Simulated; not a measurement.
Basis sets compared for the cluster TaC₈⁺. The state is a singlet with charge 1. Geometry PBE-D4/def2-SVP. The program on 4 threads of Arm Neoverse V1 on a shared host; times are rough, and most runs start from earlier orbitals.

```xyz
9

Ta    2.828   -4.412    2.189
C     1.908   -2.986    1.481
C     0.607   -0.965    0.477
C    -2.598    4.099   -2.030
C    -1.317    2.058   -1.021
C     1.244   -1.956    0.969
C    -0.677    1.046   -0.520
C    -1.953    3.067   -1.520
C    -0.041    0.049   -0.026
```

In the def2 sets Ta takes a core potential; there is no spin–orbit coupling. The restricted singlet is unstable towards broken spin symmetry in Hartree–Fock (as tested in another run); at PBE-D4/def2-SVP, PBE-D4/def2-TZVP, PBE0-D4/def2-SVP, PBE0-D4/def2-TZVP this wasn't settled. No other spin state of charge 1 was run. Another isomer (singlet) lies 0.98 eV lower at PBE0-D4/def2-TZVP; other spin states weren't run for this one.

| level | functions | energy (Eh) | HOMO (eV) | LUMO (eV) | wall time |
| --- | --- | --- | --- | --- | --- |
| PBE-D4/def2-SVP | 144 | -360.6159 | -9.87 | -9.44 | 1.4 s |
| PBE0-D4/def2-SVP | 144 | -360.5294 | -10.78 | -8.53 | 2.1 s |

(1) Estimate the rows for PBE-D4/def2-TZVP (with forces), PBE0-D4/def2-TZVP.

## Answers

(1) 
| level | functions | energy (Eh) | HOMO (eV) | LUMO (eV) | wall time |
| --- | --- | --- | --- | --- | --- |
| PBE-D4/def2-TZVP (with forces) | 288 | -360.9494 | -9.88 | -9.43 | 4.3 s |
| PBE0-D4/def2-TZVP | 288 | -360.8642 | -10.77 | -8.49 | 9 s |
